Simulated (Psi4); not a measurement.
Input for Psi4:
```
memory 2 GB

molecule mol {
1 1
  P    -0.000000   -0.000000   -0.000000
  H    -0.009873    1.282593   -0.495151
  H     1.126861   -0.652796   -0.440861
  H    -1.118261   -0.669096   -0.438315
  H     0.001273    0.039299    1.374326
}

set basis def2-svp
set reference rks

energy('svwn')
print_variables()
```

Problem. What does this run give for the nuclear repulsion energy, number of basis functions, total energy?

Solution. 
```yaml
nuclear_repulsion_energy: 24.5074 Eh
number_of_basis_functions: 38
total_energy: -9316.5786 eV
```
